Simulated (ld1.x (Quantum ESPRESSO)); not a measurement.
Cutoff test, polonium, ultrasoft

- Element: polonium (Po)
- Generator: ld1.x (Quantum ESPRESSO) 7.5
- Type: ultrasoft
- Functional: PBE
- Relativity: scalar-relativistic
- Frozen core: [Xe] 4f14
- Valence charge: 16
- Reference configuration: 5d10 6s1 6p5
- Partial waves: 6s (bound): rcut 1.95, rcutus 2.10 bohr; 6s channel at -1 Ry: rcut 1.95, rcutus 2.10 bohr; 6p (bound): rcut 1.95, rcutus 2.50 bohr; 6p channel at -0.15 Ry: rcut 1.95, rcutus 2.50 bohr; 5d (bound): rcut 0.80, rcutus 1.10 bohr; 5d channel at -0.8 Ry: rcut 0.80, rcutus 1.10 bohr
- Local potential: all-electron potential smoothed inside 1.80 bohr (lloc = -1)
- Core correction: Bessel-smoothed model core inside 1.00 bohr
- Augmentation charge: built from norm-conserving waves at rcut, not smoothed further

The pseudo-atom Hamiltonian at the reference potential is diagonalised in spherical Bessel functions j_l(qr) that vanish at 20 bohr, with q² up to the cutoff. All-electron valence levels (Ry): 6s -1.3146, 6p -0.4604, 5d -2.5578.

Question: How do the lowest levels (Ry) of each channel move with the cutoff, and are there ghosts?

Answer:

```csv
cutoff (Ry),s #1,s #2,p #1,d #1,d #2,f #1,f #2,Σ f·Δε (mRy)
8,-1.3142,-0.0540,-0.4596,-0.4016,0.0638,0.1121,0.2321,21568.4
15,-1.3144,-0.0541,-0.4604,-1.1061,0.0590,0.1121,0.2320,14519.9
30,-1.3650,-1.3145,-0.4604,-2.0962,0.0548,0.1121,0.2319,4618.6
45,-1.5523,-1.3146,-0.4604,-2.4426,0.0533,0.1121,0.2319,1154.2
70,-1.5623,-1.3146,-0.4604,-2.5505,0.0528,0.1121,0.2319,75.1
100,-1.5624,-1.3146,-0.4604,-2.5575,0.0528,0.1121,0.2319,5.4
160,-1.5624,-1.3146,-0.4604,-2.5579,0.0528,0.1121,0.2319,1.3
230,-1.5624,-1.3146,-0.4604,-2.5580,0.0528,0.1121,0.2319,0.5
400,-1.5624,-1.3146,-0.4604,-2.5580,0.0528,0.1121,0.2319,0.0
```

Result: ghost state, extra bound levels that the all-electron valence spectrum of the same l lacks: s at -21.3 eV (a true bound ghost makes a file unfit for plane-wave use); 10 mRy is reached at 90 Ry and 1 mRy at 180 Ry.

Test run stopped at test 1 of 7 (negative rho).

The calculation behind this needed 2.4 s on one thread (processor not recorded).
